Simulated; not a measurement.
The same group exchange along the group O, Se, Te.

Program: an electronic-structure code. Geometries: PBE0-D4/def2-TZVP. ΔE: electronic, gas phase. CCSD(T)/CBS adds triple-zeta CCSD(T) − MP2 to the extrapolated MP2 energy (def2 sets, frozen cores). This one scheme is used for every species. def2 core potentials past Kr. For Se, Te outer-core shells are correlated without core-valence functions, which leaves a few kJ/mol of doubt a bond. Scalar relativity is left out up to krypton. Each species was taken in one conformer, which may not be the lowest.

Task: Order these by ΔE at CCSD(T)/CBS, lowest first. (Best estimate.)
A. `NB(F)[TeH]` + `C#CN` → `NC#C[TeH]` + `NBF`
B. `NB(F)[SeH]` + `C#CN` → `NC#C[SeH]` + `NBF`
C. `NB(O)F` + `C#CN` → `NC#CO` + `NBF`

Result: A (+12.7 kcal/mol), B (+20.5 kcal/mol), C (+53.3 kcal/mol).

Largest T1 diagnostic: 0.013, for `NC#C[TeH]`.

Wall times of runs on species here: PBE0-D4/def2-TZVP vibrational analysis (8 runs), 11 s to 1.9 min each. They ran on 2 threads of various AMD EPYC, Arm Neoverse and Intel Xeon processors (where recorded). Some shared hosts; development build.
